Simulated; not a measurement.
Results of a calculation; reference values are marked as such.
Excited configurations of Cf2+: one electron is placed in a higher orbital outside [Rn] 5f9. The ground configuration is [Rn] 5f10. Code: a radial shooting solver on a logarithmic mesh with Libxc functionals. Model: scalar-relativistic Kohn-Sham, SCAN, spin-polarised, spherical densities, finite nucleus; open shells are filled with parallel spins first (spin-orbit coupling, left out, can overturn this in heavy ions); meta-GGA in the generalised Kohn-Sham scheme; Fermi nuclear charge, rms radius 5.84 fm (estimated from 0.836 A^(1/3) + 0.57 fm). Excitation = E - E(ground); binding = E(ion) - E, where the ion is the core of charge +3; n* = 3/sqrt(2 binding) in atomic units, and the quantum defect is n - n*.

outer orbital  excitation (eV)  binding (eV)  quantum defect  eigenvalue (eV)
6d                       4.404        19.439           3.490          -15.250
6f                      16.129         7.715           2.016           -6.173
7p                       9.280        14.563           4.100          -12.472
7d                      14.628         9.215           3.355           -7.734
7f                      18.770         5.073           2.087           -4.234

The Delta-SCF ionisation energy is 23.844 eV (NIST Atomic Spectra Database: 22.4 eV, semi-empirical). Self-interaction in the functional shifts the binding energies and quantum defects, so they are the method's values and not measured ones. Open shells are spherical and high-spin; term and fine-structure splittings are not resolved. Spin-orbit splitting is averaged out at the scalar-relativistic level.

Cost: 7 timed runs behind this needed 0.27 to 0.37 s of wall time each (median 0.31 s), on one thread (processor not recorded).
